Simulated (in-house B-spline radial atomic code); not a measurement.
# OEP/ALDAx excitations of the seaborgium ion Sg⁶⁺

Method: OEP/ALDAx. Computed with an all-electron radial atomic-structure program (B-spline basis): linear response of the closed shell [Rn] 5f14 with the adiabatic LDA exchange kernel on the exchange-only optimised effective potential; scalar-relativistic (spin-free one-electron X2C), finite nucleus, no spin-orbit coupling, no double excitations, S, P, D and F terms only; shells from n = 4 respond. Only terms of natural parity with L up to 3 were computed.

Spin-orbit coupling is strong here, so these LS terms don't match observed levels.

Command:
```bash
python run_td.py task.json out
```
Settings (radii: box in bohr, nucleus in fm):
```
Z                        106
electrons                100
configuration            [Rn] 5f14
hamiltonian              x2c
method                   oep
box_radius               14.35
rms_radius               5.96664
intervals                100
```

Cost of the run: 14 s on 1 thread of Intel(R) Xeon(R) Platinum 8259CL CPU @ 2.50GHz (Skylake/Cascade Lake) (shared host).

The lowest states, in the order of their Tamm-Dancoff energies; the method's threshold (minus the highest occupied level) is 110.30 eV. Labels give the largest channel, * marks a mixed state, and oscillator strengths are full-response dipole values. Semilocal kernels can invert the small singlet-triplet splittings of Rydberg terms. Energies in eV:

| state | full response | Tamm-Dancoff | oscillator strength |
| --- | --- | --- | --- |
| 5f → 6d 3P | 34.67 | 34.72 | - |
| 5f → 6d 3F | 35.19 | 35.21 | - |
| 5f → 6d 1F | 35.93 | 35.95 | - |
| 5f → 6d 1P | 37.32 | 37.52 | 0.199 |
| 5f → 7s 3F | ? | ? | - |
| 5f → 7s 1F | 40.27 | 40.28 | - |
| 6p → 6d 3P | 42.50 | 42.55 | - |
| 6p → 6d 3F | 43.08 | 43.12 | - |
| 6p → 6d 1F | 45.10 | 45.16 | - |
| 6p → 7s 3P | ? | ? | - |

(1) Where does 6p → 7s 3P lie?

(2) Where does 5f → 7s 3F lie?

(3) How large is the singlet-triplet splitting of 5f → 6d (F terms) in Tamm-Dancoff?

(4) What polarisabilities and dispersion coefficient does the method give?

## Answers

(1) At 48.30 eV in full response, 48.31 eV in Tamm-Dancoff.

(2) At 40.02 eV in full response, 40.03 eV in Tamm-Dancoff.

(3) 0.742 eV, from the unrounded values.

(4) Dipole 2.877 bohr³, quadrupole 3.71 bohr⁵, C6 15.83 hartree·bohr⁶ for two such species.
